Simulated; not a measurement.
Two structures of CH6BNS, closed shell, reached by relaxing down either side of one saddle point (PBE0-D4/def2-TZVP). Energies are electronic, without zero-point energy. Computed with an electronic-structure code (basis: def2-TZVPP and def2-QZVPP); correlated methods freeze the cores. Extrapolation: Hartree–Fock as exp(−7.88 √X), correlation as X^−2.97. First:

```xyz
10
angstrom
B -0.3398 -0.0755 -0.1788
S -1.7047 -1.1725 0.3584
N -0.5101 0.5987 -1.3906
H -1.3250 0.5176 -1.9736
C 0.9607 0.0969 0.6866
H -1.1347 -1.5797 1.5010
H 0.1910 1.2187 -1.7562
H 1.6842 0.7799 0.2333
H 1.4598 -0.8649 0.8378
H 0.7186 0.4808 1.6821
```

Second:

```
10
angstrom
B 0.7149 0.5023 -0.5439
S -2.5862 -0.7981 0.5562
N 0.1250 0.6120 -1.6298
H -1.7783 -0.2548 -0.3753
C 1.3839 0.3414 0.8238
H -2.2533 -2.0466 0.1961
H -0.2477 0.7462 -2.5384
H 1.7603 1.2981 1.1921
H 2.2214 -0.3574 0.7723
H 0.6602 -0.0431 1.5468
```

(1) Which bonds change from the first to the second?

(2) Give the saddle point's structure and its height above each. (Judge from chemistry; the value comes from the calculation.)

No T1 diagnostic of these runs exceeds 0.014.

Results:

(1) CH₆BNS ([CH3][B]([NH2])[SH]) → CH₄BN ([CH3][B][NH]) + H₂S; bonds formed: S2–H4; bonds broken: B1–S2, N3–H4.

(2) Computed: 273.5 kJ/mol above the first and 87.9 kJ/mol above the second (CCSD(T) at an estimated basis limit (MP2 extrapolated from triple and quadruple zeta, plus CCSD(T) − MP2 in triple zeta)).
B1  (0.010, 0.238, -0.237)
S2  (-1.858, -0.712, 0.468)
N3  (-0.439, 0.518, -1.454)
H4  (-1.772, -0.232, -0.889)
C5  (1.141, 0.282, 0.827)
H6  (-1.495, -1.966, 0.151)
H7  (0.124, 0.987, -2.151)
H8  (2.025, 0.778, 0.416)
H9  (1.435, -0.721, 1.147)
H10  (0.828, 0.828, 1.721)
(Å)

Labels in which every atom is bracketed show which atoms are joined, not bond orders.

For scale, one of the runs: CCSD(T)/def2-TZVPP, 219 basis functions, launched by `dft run in.yaml --threads 4 --pin off --events-out ev --progress --plain --max-ram 9574MiB`. The run took 36 s on 4 CPU threads of an Intel Xeon Platinum 8488C (shared host), with 3.4 GiB of host memory at its peak.
